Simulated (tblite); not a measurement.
Computed with GFN2-xTB (tblite): harmonic, unscaled wavenumbers at the GFN2-xTB geometry, gas phase. Errors from tens to a few hundred cm⁻¹ against measured bands are possible. Modes of hydrogen on silicon can be 10 to 20 % off. One conformer each. Open shells enter through the occupations alone, without spin polarisation, and single modes of such species can be off by tens of per cent. Thermal functions are those of the rigid rotor and harmonic oscillator, without mixing of conformers.

Problem. Order these by their zero-point energy, highest first (kcal/mol).
A. `[CH2]C(=C)S(C)(=O)=O` [radical]
B. `c1cc2c3c(cccc3c1)CC2`
C. `N1(C=O)[SiH2]N[Si@H]1N`
D. `CC(C)(CO)C[S]` [radical]
E. `C/C=C/[CH2]` [radical]
F. `[CH2]OC(C)(C)SC` [radical]

Solution. B (111.5), D (95.2), F (92.2), A (62.9), E (58.1), C (57.0).

```json
{"SMILES": "c1cc2c3c(cccc3c1)CC2", "atoms": "22", "mass (u)": "154.08", "symmetry number": "2", "modes under 300 cm⁻¹": "4", "ZPE (kcal/mol)": "111.5", "S translation (cal/(mol K))": "43.6", "S rotation": "30.2", "S vibration": "41.7", "S spin": "0.0", "S": "115.5", "Cp": "63.9"}
{"SMILES": "CC(C)(CO)C[S]", "atoms": "18", "mass (u)": "119.05", "symmetry number": "1", "modes under 300 cm⁻¹": "6", "ZPE (kcal/mol)": "95.2", "S translation (cal/(mol K))": "42.8", "S rotation": "29.8", "S vibration": "40.6", "S spin": "1.4", "S": "114.6", "Cp": "51.3"}
{"SMILES": "[CH2]OC(C)(C)SC", "atoms": "18", "mass (u)": "119.05", "symmetry number": "1", "modes under 300 cm⁻¹": "9", "ZPE (kcal/mol)": "92.2", "S translation (cal/(mol K))": "42.8", "S rotation": "29.6", "S vibration": "47.8", "S spin": "1.4", "S": "121.6", "Cp": "54.0"}
{"SMILES": "[CH2]C(=C)S(C)(=O)=O", "atoms": "14", "mass (u)": "119.02", "symmetry number": "1", "modes under 300 cm⁻¹": "5", "ZPE (kcal/mol)": "62.9", "S translation (cal/(mol K))": "42.8", "S rotation": "29.2", "S vibration": "40.2", "S spin": "1.4", "S": "113.6", "Cp": "46.4"}
{"SMILES": "[CH2]/C=C/C", "atoms": "11", "mass (u)": "55.05", "symmetry number": "1", "modes under 300 cm⁻¹": "3", "ZPE (kcal/mol)": "58.1", "S translation (cal/(mol K))": "40.5", "S rotation": "25.4", "S vibration": "17.9", "S spin": "1.4", "S": "85.1", "Cp": "30.0"}
{"SMILES": "N[Si@@H]1N[SiH2]N1C=O", "atoms": "14", "mass (u)": "133.01", "symmetry number": "1", "modes under 300 cm⁻¹": "6", "ZPE (kcal/mol)": "57.0", "S translation (cal/(mol K))": "43.2", "S rotation": "30.0", "S vibration": "43.8", "S spin": "0.0", "S": "117.0", "Cp": "49.7"}
```

Entropies and Cp are for 500 K and 1 bar.

Cost: 6 timed runs behind this (GFN2-xTB harmonic vibrations; inputs of 11 to 22 atoms) needed 0.14 to 1.2 s of wall time each (median 0.53 s), on 1 to 2 threads of various Arm Neoverse and Intel Xeon processors. The hosts were shared with other jobs.
